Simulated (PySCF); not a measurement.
CH₉GeNSi, SMILES [GeH3][NH][SiH2]C. Heavy atoms are numbered as in [SiH2:1]([CH3:2])[NH:3][GeH3:4]. Hydrogens are named by the atom that carries them.

The structure is a stationary point at PBE0-D3(BJ)/def2-SVP. This is a generated structure with no PubChem entry under its InChIKey; it may be hypothetical. The values are those of a single conformer.

Calculation: PySCF with PBE/def2-TZVP.

Atomic charges (e), one atom of each kind:

| atom | IAO | Löwdin | meta-Löwdin |
|---|---|---|---|
| Si1 (SiH2) | 0.87 | 0.14 | 0.71 |
| C2 (CH3) | -0.74 | -0.47 | -0.60 |
| N3 (NH) | -0.88 | -0.28 | -0.74 |
| Ge4 (GeH3) | [?] | 0.31 | 0.42 |
| H on Si1 | [?] | -0.04 | -0.11 |
| H on C2 | 0.16 | 0.13 | 0.13 |
| H on N3 | [?] | 0.17 | 0.24 |
| H on Ge4 | [?] | -0.06 | -0.07 |

### Question
Some entries are withheld; supply them. (An estimate is asked for; the answer gives what the named calculation found.)

### Answer

- Ge4 (GeH3), IAO: 0.55
- H on Si1, IAO: -0.14
- H on N3, IAO: 0.27
- H on Ge4, IAO: -0.10
